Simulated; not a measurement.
C2H9AlClN, closed shell: a trajectory.

in.yaml

```yaml
crystal:
  periodic: [false, false, false]
  atoms:
    - {symbol: Al, position_ang: [0.520564, -1.044478, -0.368058]}
    - {symbol: C, position_ang: [-0.051550, 1.709118, 1.303024]}
    - {symbol: C, position_ang: [-1.401237, -1.282702, -0.351973]}
    - {symbol: Cl, position_ang: [1.717884, -1.828343, 1.182490]}
    - {symbol: H, position_ang: [0.491564, 1.709163, 0.355364]}
    - {symbol: N, position_ang: [1.402049, -0.288753, -1.693316]}
    - {symbol: H, position_ang: [-1.123234, 1.655753, 1.114826]}
    - {symbol: H, position_ang: [0.179415, 2.631347, 1.835503]}
    - {symbol: H, position_ang: [0.259526, 0.863495, 1.918504]}
    - {symbol: H, position_ang: [-1.667389, -2.294790, -0.671623]}
    - {symbol: H, position_ang: [-1.807896, -1.145662, 0.652805]}
    - {symbol: H, position_ang: [-1.903633, -0.581384, -1.023079]}
    - {symbol: H, position_ang: [2.404676, -0.207643, -1.736772]}
    - {symbol: H, position_ang: [0.979459, 0.104978, -2.517796]}
basis:
  gaussian: {orbitals: def2-SVP}
hamiltonian: {xc: pbe0, dispersion: d4}
md: {n_steps: 30, timestep: 0.75, temperature: 300, ensemble: npt_langevin, seed: 964, pressure: 1.0, initial_velocities: maxwell_boltzmann}
```

Run by:

```bash
dft run in.yaml --threads 8 --pin off --events-out ev --progress --plain --max-ram 19148MiB
```

What the program printed:

```
Error: invalid value for `basis.gaussian`: such a run doesn't read md.pressure; remove what it names
```

Hardware: 8 CPU threads of an Intel Xeon 6975P-C, shared host. Wall time 0.05 s; peak host memory 0.69 GiB.


The program refused the input. A pressure has no meaning for a molecule without a cell.